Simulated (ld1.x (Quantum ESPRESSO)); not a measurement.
**Building the ultrasoft potential for Pu (PBE, fully relativistic).**

ld1.x (Quantum ESPRESSO) 7.5 input, shortened:

```
&input
   title='Pu', zed=94., rel=2, dft='PBE', iswitch=3,
   config='[Rn] 5f6 6d0 7s0 7p0', rel_dist='average'
 /
 &inputp
   pseudotype=3, tm=.true., lloc=-1, rcloc=3.75,
   nlcc=.true.,
   which_augfun='PSQ', rmatch_augfun=1.10
 /
8
6S  1  0   2.00   0.00  2.25  2.50  0.0
7S  2  0   0.00   0.00  2.25  2.50  0.0
6P  2  1   6.00   0.00  2.25  2.85  0.0
7P  3  1   0.00   0.00  2.25  2.85  0.0
6D  3  2   0.00   0.00  3.10  4.15  0.0
6D  3  2   0.00   2.05  3.10  4.15  0.0
5F  4  3   6.00   0.00  1.15  1.55  0.0
5F  4  3   0.00  -0.92  1.15  1.55  0.0
 &test
   configts(1)='5f6 6s2 6p6 6d0 7s0 7p0'
 /
```

Open shells are filled in proportion to 2j + 1 (rel_dist='average').

Poles of the logarithmic derivatives, all-electron (AE) and pseudo (PS). s: poles at -0.7, 2.3 (AE) and -0.7, 2.6 (PS) Ry. p1/2: poles at -3.2, -0.2, 2.9 (AE) and -3.2, -0.2, 3.4 (PS) Ry. p3/2: poles at -2.4, 0.2, 3.5 (AE) and -2.4, 0.2, 4.0 (PS) Ry. d3/2: poles at -0.9, 1.3, 4.9 (AE) and -0.9, 1.4 (PS) Ry. d5/2: poles at -0.8, 1.4 (AE) and -0.8, 1.5 (PS) Ry. f5/2: poles at 0.7, 3.4 (AE) and 0.8, 4.3 (PS) Ry. f7/2: poles at -1.1, 0.8, 3.5 (AE) and -1.1, 0.8, 4.3 (PS) Ry. Test radius 4.48 bohr.

- Cutoffs needed: 70 Ry and 100 Ry (the cutoffs (Ry, on a coarse ladder) from which the occupation-weighted sum of valence levels, in a spherical-Bessel basis at the reference potential, stays within 10 and 1 mRy of its value at 400 Ry)
- Ghost test: no extra level below or beside the all-electron valence levels (s, p1/2, p3/2, d3/2, d5/2, f5/2, f7/2 tested) (spherical-Bessel basis up to 400 Ry, 20 bohr box)
- Configuration tests: test run stopped at test 1 of 7 (negative rho)
- Lowest eigenvalue of the overlap operator: 0.05 (p1/2 channel)
- Density cutoff estimated by the generator: 498 Ry

Cost: the calculation behind this took 3.1 s of wall time on one thread (processor not recorded).
